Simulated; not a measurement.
Someone proposes this structure and relaxes it. TiI4 (intended: SMILES [I][Ti]([I])([I])[I]), all coordinates scaled by 0.88.

```xyz
5

Ti     0.0013    -0.0011     0.0009
I      1.8417    -0.5384    -1.3163
I      0.6930     0.3836     2.1883
I     -1.0167     1.9158    -0.8377
I     -1.5193    -1.7598    -0.0352
```
Charge 0, spin multiplicity 1.

Calculation: PBE0/def2-TZVP with def2 ECPs, restricted as run.

After 4 energy evaluations the energy has fallen by 31.8 kcal/mol and the intended bonds are there. The end point (Td): minimum.

Final geometry:
Bonds (Å): Ti1–I2 2.530, Ti1–I3 2.530, Ti1–I4 2.530, Ti1–I5 2.530; angles (°): I2–Ti1–I3 109.5, I2–Ti1–I4 109.5, I2–Ti1–I5 109.5, I3–Ti1–I4 109.5, I3–Ti1–I5 109.5, I4–Ti1–I5 109.5.

Bonds are judged by distance (1.2 times the sum of covalent radii, 1.32 for bridging hydrogen, 1.5 where pieces are held stiffly; atoms across a flat four-ring of two O, N, S or halogen bridges, and doubly bridged s-block atoms, are not joined).
